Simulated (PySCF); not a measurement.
PySCF input for methyl(methylsilylmethoxy)silane (C3H12OSi2), SMILES C[SiH2]CO[SiH2]C, B3LYP/def2-TZVP. Geometry: B3LYP-D3(BJ)/def2-SVP. Other conformers were not sampled.

```python
import numpy as np
from pyscf import gto, scf, dft, lo
from pyscf.data import radii

mol = gto.M(
    atom='''
    C    -2.94936666    0.60042395   -0.39146336
    Si   -1.90841477   -0.91706327   -0.77862852
    C    -0.29713461   -0.84092022    0.23044238
    O     0.33632434    0.39903377   -0.06903477
    Si    1.72766838    0.93320418    0.69562993
    C     3.19558125   -0.17354273    0.31488574
    H    -2.34640768    1.50542611   -0.56461615
    H    -3.84982453    0.65230674   -1.02323342
    H    -3.26841000    0.59849762    0.66327051
    H    -1.56398570   -0.96270102   -2.23047060
    H    -2.63053030   -2.17936314   -0.42505470
    H    -0.52581880   -0.92144452    1.31314725
    H     0.35801759   -1.70030752   -0.01453204
    H     1.95645529    2.31174947    0.18689033
    H     1.49830914    0.96823400    2.17500502
    H     4.10861173    0.21923830    0.79260185
    H     3.37309332   -0.22802950   -0.77114499
    H     3.03586476   -1.19761533    0.68920675
    ''',
    basis='def2-TZVP',
    charge=0,
    spin=0,
    max_memory=1600,
    verbose=4,
)
mf = dft.RKS(mol, xc='b3lyp').density_fit(auxbasis='def2-universal-jkfit')
mf.grids.level = 3
mf.conv_tol = 1e-10
mf.max_cycle = 100
mf.kernel()
mf.analyze()

# [left out here: the lines that compute and print the populations, bond orders and multipoles]
```

Program output:

```
PySCF version 2.14.0

[INPUT] verbose = 4
[INPUT] num. atoms = 18
[INPUT] num. electrons = 66
[INPUT] charge = 0
[INPUT] spin (= nelec alpha-beta = 2S) = 0
[INPUT] symmetry False subgroup None
[INPUT] Mole.unit = angstrom
[INPUT] Symbol           X                Y                Z      unit          X                Y                Z       unit  Magmom
[INPUT]  1 C     -2.949366660000   0.600423950000  -0.391463360000 AA   -5.573495228323   1.134636824130  -0.739758538202 Bohr   0.0
[INPUT]  2 Si    -1.908414770000  -0.917063270000  -0.778628520000 AA   -3.606381247375  -1.732998419198  -1.471394655575 Bohr   0.0
[INPUT]  3 C     -0.297134610000  -0.840920220000   0.230442380000 AA   -0.561503035029  -1.589108908409   0.435472985693 Bohr   0.0
[INPUT]  4 O      0.336324340000   0.399033770000  -0.069034770000 AA    0.635560891625   0.754064539753  -0.130456808372 Bohr   0.0
[INPUT]  5 Si     1.727668380000   0.933204180000   0.695629930000 AA    3.264820072271   1.763500318499   1.314550051750 Bohr   0.0
[INPUT]  6 C      3.195581250000  -0.173542730000   0.314885740000 AA    6.038773371295  -0.327948230609   0.595047809131 Bohr   0.0
[INPUT]  7 H     -2.346407680000   1.505426110000  -0.564616150000 AA   -4.434067891776   2.844843048669  -1.066969889006 Bohr   0.0
[INPUT]  8 H     -3.849824530000   0.652306740000  -1.023233420000 AA   -7.275113989332   1.232681087808  -1.933630925302 Bohr   0.0
[INPUT]  9 H     -3.268410000000   0.598497620000   0.663270510000 AA   -6.176399762790   1.130996588004   1.253399610401 Bohr   0.0
[INPUT] 10 H     -1.563985700000  -0.962701020000  -2.230470600000 AA   -2.955504635736  -1.819241267639  -4.214978562894 Bohr   0.0
[INPUT] 11 H     -2.630530300000  -2.179363140000  -0.425054700000 AA   -4.970981829370  -4.118399460572  -0.803236970959 Bohr   0.0
[INPUT] 12 H     -0.525818800000  -0.921444520000   1.313147250000 AA   -0.993653523147  -1.741277781781   2.481488663726 Bohr   0.0
[...]
pop of  1 Si 4s           0.00351
pop of  1 Si 5s           0.00026
pop of  1 Si 2px          1.99985
pop of  1 Si 2py          1.99985
pop of  1 Si 2pz          1.99984
pop of  1 Si 3px          0.68285
pop of  1 Si 3py          0.74636
pop of  1 Si 3pz          0.78429
pop of  1 Si 4px          0.00815
pop of  1 Si 4py          0.00732
pop of  1 Si 4pz          0.00720
pop of  1 Si 5px          0.00113
pop of  1 Si 5py          0.00100
pop of  1 Si 5pz          0.00077
pop of  1 Si 6px          0.00011
pop of  1 Si 6py          0.00011
pop of  1 Si 6pz          0.00008
pop of  1 Si 3dxy         0.00622
pop of  1 Si 3dyz         0.00224
pop of  1 Si 3dz^2        0.00794
pop of  1 Si 3dxz         0.00512
pop of  1 Si 3dx2-y2      0.00426
pop of  1 Si 4dxy         0.00240
pop of  1 Si 4dyz         0.00058
pop of  1 Si 4dz^2        0.00285
pop of  1 Si 4dxz         0.00132
pop of  1 Si 4dx2-y2      0.00157
pop of  1 Si 4f-3         0.00014
pop of  1 Si 4f-2         0.00015
pop of  1 Si 4f-1         0.00012
pop of  1 Si 4f+0         0.00089
pop of  1 Si 4f+1         0.00038
pop of  1 Si 4f+2         0.00013
pop of  1 Si 4f+3         0.00104
pop of  2 C 1s            1.99989
pop of  2 C 2s            1.05017
pop of  2 C 3s            0.00203
pop of  2 C 4s            0.00264
pop of  2 C 5s            0.00027
pop of  2 C 2px           1.13739
pop of  2 C 2py           0.86344
pop of  2 C 2pz           1.14271
pop of  2 C 3px           0.00195
pop of  2 C 3py           0.00345
pop of  2 C 3pz           0.00260
pop of  2 C 4px           0.00056
pop of  2 C 4py           0.00065
pop of  2 C 4pz           0.00040
pop of  2 C 3dxy          0.00178
pop of  2 C 3dyz          0.00222
pop of  2 C 3dz^2         0.00128
pop of  2 C 3dxz          0.00182
pop of  2 C 3dx2-y2       0.00332
pop of  2 C 4dxy          0.00027
pop of  2 C 4dyz          0.00010
pop of  2 C 4dz^2         0.00034
pop of  2 C 4dxz          0.00025
pop of  2 C 4dx2-y2       0.00027
pop of  2 C 4f-3          0.00008
pop of  2 C 4f-2          0.00006
pop of  2 C 4f-1          0.00007
pop of  2 C 4f+0          0.00083
pop of  2 C 4f+1          0.00040
pop of  2 C 4f+2          0.00007
pop of  2 C 4f+3          0.00079
pop of  3 O 1s            1.99994
pop of  3 O 2s            1.62473
pop of  3 O 3s            0.00306
pop of  3 O 4s            0.00090
pop of  3 O 5s            0.00009
pop of  3 O 2px           1.64721
pop of  3 O 2py           1.51097
pop of  3 O 2pz           1.81393
pop of  3 O 3px           0.00441
pop of  3 O 3py           0.00384
pop of  3 O 3pz           0.00645
pop of  3 O 4px           0.00101
pop of  3 O 4py           0.00019
pop of  3 O 4pz           0.00059
pop of  3 O 3dxy          0.00128
pop of  3 O 3dyz          0.00148
pop of  3 O 3dz^2         0.00153
pop of  3 O 3dxz          0.00268
pop of  3 O 3dx2-y2       0.00176
pop of  3 O 4dxy          0.00012
pop of  3 O 4dyz          0.00013
pop of  3 O 4dz^2         0.00013
pop of  3 O 4dxz          0.00040
pop of  3 O 4dx2-y2       0.00018
pop of  3 O 4f-3          0.00020
pop of  3 O 4f-2          0.00018
pop of  3 O 4f-1          0.00006
pop of  3 O 4f+0          0.00013
pop of  3 O 4f+1          0.00010
pop of  3 O 4f+2          0.00006
pop of  3 O 4f+3          0.00024
pop of  4 Si 1s           1.99999
pop of  4 Si 2s           1.99964
pop of  4 Si 3s           0.99465
pop of  4 Si 4s           0.00496
pop of  4 Si 5s           0.00034
pop of  4 Si 2px          1.99985
pop of  4 Si 2py          1.99985
pop of  4 Si 2pz          1.99985
pop of  4 Si 3px          0.52629
pop of  4 Si 3py          0.73880
pop of  4 Si 3pz          0.74449
pop of  4 Si 4px          0.00992
pop of  4 Si 4py          0.00805
pop of  4 Si 4pz          0.01007
pop of  4 Si 5px          0.00189
pop of  4 Si 5py          0.00098
pop of  4 Si 5pz          0.00100
pop of  4 Si 6px          0.00018
pop of  4 Si 6py          0.00011
pop of  4 Si 6pz          0.00010
pop of  4 Si 3dxy         0.00872
pop of  4 Si 3dyz         0.00524
pop of  4 Si 3dz^2        0.01340
pop of  4 Si 3dxz         0.00567
pop of  4 Si 3dx2-y2      0.00973
pop of  4 Si 4dxy         0.00190
pop of  4 Si 4dyz         0.00090
pop of  4 Si 4dz^2        0.00299
pop of  4 Si 4dxz         0.00175
pop of  4 Si 4dx2-y2      0.00297
pop of  4 Si 4f-3         0.00094
pop of  4 Si 4f-2         0.00008
pop of  4 Si 4f-1         0.00015
pop of  4 Si 4f+0         0.00106
pop of  4 Si 4f+1         0.00040
pop of  4 Si 4f+2         0.00017
pop of  4 Si 4f+3         0.00042
pop of  5 C 1s            1.99988
pop of  5 C 2s            1.08596
pop of  5 C 3s            0.00168
pop of  5 C 4s            0.00289
pop of  5 C 5s            0.00025
pop of  5 C 2px           1.19531
pop of  5 C 2py           1.16826
pop of  5 C 2pz           1.13542
pop of  5 C 3px           0.00151
pop of  5 C 3py           0.00207
pop of  5 C 3pz           0.00152
pop of  5 C 4px           0.00039
pop of  5 C 4py           0.00038
pop of  5 C 4pz           0.00023
pop of  5 C 3dxy          0.00147
pop of  5 C 3dyz          0.00076
pop of  5 C 3dz^2         0.00125
pop of  5 C 3dxz          0.00067
pop of  5 C 3dx2-y2       0.00045
pop of  5 C 4dxy          0.00011
pop of  5 C 4dyz          0.00014
pop of  5 C 4dz^2         0.00026
pop of  5 C 4dxz          0.00028
pop of  5 C 4dx2-y2       0.00057
pop of  5 C 4f-3          0.00083
pop of  5 C 4f-2          0.00009
pop of  5 C 4f-1          0.00003
pop of  5 C 4f+0          0.00118
pop of  5 C 4f+1          0.00017
pop of  5 C 4f+2          0.00004
pop of  5 C 4f+3          0.00021
pop of  6 H 1s            0.86143
pop of  6 H 2s            0.00434
pop of  6 H 3s            0.00250
pop of  6 H 2px           0.00023
pop of  6 H 2py           0.00048
pop of  6 H 2pz           0.00003
pop of  7 H 1s            0.86918
pop of  7 H 2s            0.00365
pop of  7 H 3s            0.00229
pop of  7 H 2px           0.00043
pop of  7 H 2py           0.00009
pop of  7 H 2pz           0.00020
pop of  8 H 1s            0.87267
pop of  8 H 2s            0.00368
pop of  8 H 3s            0.00229
pop of  8 H 2px           0.00010
pop of  8 H 2py           0.00008
pop of  8 H 2pz           0.00054
pop of  9 H 1s            1.10688
pop of  9 H 2s            0.00284
pop of  9 H 3s            0.00053
pop of  9 H 2px           0.00026
pop of  9 H 2py           0.00003
pop of  9 H 2pz           0.00344
pop of  10 H 1s           1.11366
pop of  10 H 2s           0.00264
pop of  10 H 3s           0.00070
pop of  10 H 2px          0.00092
pop of  10 H 2py          0.00260
pop of  10 H 2pz          0.00023
pop of  11 H 1s           0.89598
pop of  11 H 2s           0.00431
pop of  11 H 3s           0.00261
pop of  11 H 2px          0.00019
pop of  11 H 2py          0.00016
pop of  11 H 2pz          0.00079
pop of  12 H 1s           0.89340
pop of  12 H 2s           0.00414
pop of  12 H 3s           0.00259
pop of  12 H 2px          0.00046
pop of  12 H 2py          0.00049
pop of  12 H 2pz          0.00021
pop of  13 H 1s           1.11086
pop of  13 H 2s           0.00315
pop of  13 H 3s           0.00061
pop of  13 H 2px          0.00017
pop of  13 H 2py          0.00359
pop of  13 H 2pz          0.00064
pop of  14 H 1s           1.13281
pop of  14 H 2s           0.00312
pop of  14 H 3s           0.00118
pop of  14 H 2px          0.00033
pop of  14 H 2py          0.00006
pop of  14 H 2pz          0.00409
pop of  15 H 1s           0.86535
pop of  15 H 2s           0.00349
pop of  15 H 3s           0.00227
pop of  15 H 2px          0.00050
pop of  15 H 2py          0.00012
pop of  15 H 2pz          0.00012
pop of  16 H 1s           0.86722
pop of  16 H 2s           0.00391
pop of  16 H 3s           0.00236
pop of  16 H 2px          0.00008
pop of  16 H 2py          0.00004
pop of  16 H 2pz          0.00058
pop of  17 H 1s           0.87090
pop of  17 H 2s           0.00357
pop of  17 H 3s           0.00231
pop of  17 H 2px          0.00009
pop of  17 H 2py          0.00056
pop of  17 H 2pz          0.00008
 [note: PySCF takes these on meta-Lowdin orbitals]
 ** Mulliken atomic charges  **
charge of    0C =     -0.58076
charge of    1Si =      0.68097
charge of    2C =     -0.22209
charge of    3O =     -0.62797
charge of    4Si =      0.90250
charge of    5C =     -0.60423
charge of    6H =      0.13100
charge of    7H =      0.12415
charge of    8H =      0.12064
charge of    9H =     -0.11398
charge of   10H =     -0.12074
charge of   11H =      0.09596
charge of   12H =      0.09872
charge of   13H =     -0.11902
charge of   14H =     -0.14158
charge of   15H =      0.12814
charge of   16H =      0.12581
charge of   17H =      0.12248
Dipole moment(X, Y, Z, Debye):  0.56555, -0.55069,  0.66626
Mulliken charges [-0.4689  0.3508 -0.1528 -0.3849  0.458  -0.4701  0.1373  0.1232  0.1177
 -0.0621 -0.0725  0.0974  0.0998 -0.066  -0.081   0.1237  0.128   0.1227] spin [0. 0. 0. 0. 0. 0. 0. 0. 0. 0. 0. 0. 0. 0. 0. 0. 0. 0.]
lowdin charges [-0.462   0.3033 -0.4555  0.0447  0.1976 -0.467   0.1317  0.126   0.1261
 -0.0377 -0.0396  0.1203  0.1199 -0.0423 -0.0494  0.1296  0.1284  0.1258] spin [0. 0. 0. 0. 0. 0. 0. 0. 0. 0. 0. 0. 0. 0. 0. 0. 0. 0.]
meta_lowdin charges [-0.5808  0.681  -0.2221 -0.628   0.9025 -0.6042  0.131   0.1242  0.1206
 -0.114  -0.1207  0.096   0.0987 -0.119  -0.1416  0.1281  0.1258  0.1225] spin [0. 0. 0. 0. 0. 0. 0. 0. 0. 0. 0. 0. 0. 0. 0. 0. 0. 0.]
IAO charges [-0.7148  0.8363 -0.3257 -0.6553  1.0508 -0.7422  0.1596  0.1524  0.1487
 -0.142  -0.1514  0.1226  0.1255 -0.1502 -0.1752  0.1561  0.1542  0.1503] spin [0. 0. 0. 0. 0. 0. 0. 0. 0. 0. 0. 0. 0. 0. 0. 0. 0. 0.]
bond order C1-Si2: Mayer 0.985, Wiberg (Lowdin) 1.230
bond order Si2-C3: Mayer 0.952, Wiberg (Lowdin) 1.119
bond order Si2-O4: Mayer 0.024, Wiberg (Lowdin) 0.138
bond order C3-O4: Mayer 0.907, Wiberg (Lowdin) 1.468
bond order C3-Si5: Mayer 0.042, Wiberg (Lowdin) 0.194
bond order O4-Si5: Mayer 1.102, Wiberg (Lowdin) 1.513
bond order Si5-C6: Mayer 0.980, Wiberg (Lowdin) 1.235
bond order C1-H7: Mayer 0.949, Wiberg (Lowdin) 0.901
bond order C1-H8: Mayer 0.955, Wiberg (Lowdin) 0.908
bond order C1-H9: Mayer 0.952, Wiberg (Lowdin) 0.906
bond order Si2-H10: Mayer 0.956, Wiberg (Lowdin) 0.920
bond order Si2-H11: Mayer 0.943, Wiberg (Lowdin) 0.918
bond order C3-H12: Mayer 0.941, Wiberg (Lowdin) 0.881
bond order C3-H13: Mayer 0.944, Wiberg (Lowdin) 0.885
bond order Si5-H14: Mayer 0.954, Wiberg (Lowdin) 0.929
bond order Si5-H15: Mayer 0.936, Wiberg (Lowdin) 0.923
bond order C6-H16: Mayer 0.948, Wiberg (Lowdin) 0.902
bond order C6-H17: Mayer 0.950, Wiberg (Lowdin) 0.905
bond order C6-H18: Mayer 0.952, Wiberg (Lowdin) 0.906
dipole / D [ 0.5655 -0.5507  0.6663] traceless quadrupole (Buckingham) / D A [[ 4.6945 -1.9087 -0.2259]
 [-1.9087 -2.4663 -1.2238]
 [-0.2259 -1.2238 -2.2282]]
ESP charges [-0.5997  0.544  -0.306  -0.2811  0.6459 -0.6239  0.1443  0.1563  0.1609
 -0.1274 -0.1494  0.1247  0.1257 -0.1407 -0.1471  0.1562  0.1648  0.1525]
```

Self-consistency was reached.

Cost: very roughly 70 core-seconds.
